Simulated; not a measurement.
Task: Np63+, 30 electrons, occupied as [Ar] 3d10 4s2. Calculated with a radial shooting solver on a logarithmic mesh with Libxc functionals: non-relativistic Kohn-Sham, TPSS, spin-polarised, spherical densities, point nucleus; meta-GGA in the generalised Kohn-Sham scheme; relativity is left out, which matters for an element this heavy. Some entries of the table are withheld. Estimate them.

| orbital | occ. | eigenvalue (hartree) | <1/r> (bohr^-1) |
|---|---|---|---|
| 1s | 2 | (1) | 92.46 |
| 2s | 2 | -796.2645 | 21.99 |
| 2p | 6 | -775.6891 | (2) |
| 3s | 2 | -297.4665 | 8.894 |
| 3p | 6 | -287.8426 | 8.847 |
| 3d | 10 | -270.4362 | (3) |
| 4s | 2 | -153.1402 | 4.645 |

Result: 
(1) 1s eigenvalue (hartree): -3920.201
(2) 2p <1/r> (bohr^-1): 22.02
(3) 3d <1/r> (bohr^-1): 8.767

Run time: the calculation behind this took 0.11 s (wall time) on one thread (processor not recorded).
